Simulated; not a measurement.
Reactions of CH5FO3Si (`O[Si](O)(O)CF`).

Isolated molecules relaxed with PBE0-D4/def2-TZVP; ΔE leaves out vibrations. CCSD(T)/CBS adds triple-zeta CCSD(T) − MP2 to the extrapolated MP2 energy (def2 sets, frozen cores). This one scheme is used for every species. DFT in def2-TZVPP. Triplets are unrestricted, without spin–orbit coupling. One conformer a species, not always the lowest.

```
                                                reaction  ωB97M-V (eV)  PBE0-D4 (eV)  r2SCAN-D4 (eV)  B2PLYP (eV)  CCSD(T)/CBS(def2) (eV)
           `O[Si](O)(O)CF` + H₂O → `OC[Si](O)(O)O` + H–F          0.03         -0.01            0.04         0.04                    0.00
                     `O[Si](O)(O)CF` → `OC(O)(O)[SiH2]F`          2.83          2.73            2.82         2.88                    2.89
    `O[Si](O)(O)CF` → `[CH2]` (triplet) + `O[Si](O)(O)F`          2.26          2.24            1.97         2.08                    2.14
                      `O[Si](O)(O)CF` → `OCF` + `O[Si]O`          2.83          2.90            3.03         2.80                    2.94
`O[Si](O)(O)CF` + `BO` → `BO[Si](O)(O)O` + fluoromethane         -1.20         -1.16           -1.23        -1.26                   -1.26
                       `O[Si](O)(O)CF` → `O[SiH2]OC(O)F`          1.77          1.72            1.75         1.78                    1.86
```

Largest T1 diagnostic: 0.015, for `O[Si]O`.

Wall times of runs on species here (2 to 12 atoms): PBE0-D4/def2-TZVPP single point (13 runs), 0.15 to 3.7 s each; PBE0-D4/def2-TZVP vibrational analysis (9 runs), 0.8 s to 3 min each. They ran on 2 to 4 threads of various AMD EPYC, Arm Neoverse and Intel Xeon processors (where recorded). Some hosts were shared, so the times are rough. The program was a development build.
